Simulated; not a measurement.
Reactions of Cl₂H₄SiSn, SMILES `[SiH3][SnH]([Cl])[Cl]`.

Gas-phase electronic energies from the program, PBE0-D4/def2-TZVP geometries. CCSD(T)/CBS adds triple-zeta CCSD(T) − MP2 to the extrapolated MP2 energy (def2 sets, frozen cores). This one scheme is used for every species. Functionals use def2-TZVPP. def2 core potentials past Kr. For Br, Ge, Se, Sn outer-core shells are correlated without core-valence functions, which leaves a few kJ/mol of doubt a bond. Scalar relativity is left out up to krypton. Each species was taken in one conformer, which may not be the lowest. Close contacts that the SMILES don't draw, and that count in the energies: S···Al 2.56 Å in `[CH3][AlH][O]CS`.

| reaction | ωB97M-V (kJ/mol) | CCSD(T)/CBS(def2) (kJ/mol) |
| --- | --- | --- |
| `[SiH3][SnH]([Cl])[Cl]` + CH₄ → `[CH3][SnH]([SiH3])[Cl]` + HCl | 113 | 109 |
| `[SiH3][SnH]([Cl])[Cl]` → `[Cl][Sn][Cl]` + SiH₄ | -8 | -5 |
| `[SiH3][SnH]([Cl])[Cl]` + H₂ → `[Cl][SnH2][Cl]` + SiH₄ | 12 | 19 |
| `[SiH3][SnH]([Cl])[Cl]` + `C[Si](C)(F)C#N` → `[F][Sn]([SiH3])([Cl])[Cl]` + `C[SiH](C)C#N` | 86 | 82 |
| `[SiH3][SnH]([Cl])[Cl]` + H–F → `[F][SnH]([Cl])[Cl]` + SiH₄ | -20 | -13 |
| `[SiH3][SnH]([Cl])[Cl]` + H₂Se → `[Cl][SnH]([Cl])[SeH]` + SiH₄ | -43 | -47 |
| `[SiH3][SnH]([Cl])[Cl]` + `[CH3][AlH][O]CS` → `[CH3][AlH][O]C[SiH3]` + `[SH][SnH]([Cl])[Cl]` | -29 | -30 |
| `[SiH3][SnH]([Cl])[Cl]` + CH₃NH₂ → `C[NH][SnH]([Cl])[Cl]` + SiH₄ | 28 | 25 |
| `[SiH3][SnH]([Cl])[Cl]` + `CB(Cl)Br` → `[Cl][SnH]([Cl])[Br]` + `CB([SiH3])Cl` | 37 | 35 |
| `[SiH3][SnH]([Cl])[Cl]` + `FC[CH](F)[GeH3]` → `[F][SnH]([SiH3])[Cl]` + `FC[CH](Cl)[GeH3]` | 9 | 2 |

Largest T1 diagnostic: 0.014, for `[Cl][Sn][Cl]`.

Wall-clock times of runs on species here (2 to 14 atoms): PBE0-D4/def2-TZVPP single point (26 runs), 0.05 to 12 s each on 2 to 4 threads; PBE0-D4/def2-TZVP vibrational analysis (23 runs), 0.15 s to 7.9 min each on 2 to 4 threads, plus one NVIDIA H100 GPU for 2 of the runs. They ran on various AMD EPYC and Arm Neoverse processors (where recorded). Some hosts and some GPUs were shared, and the program was a development build.
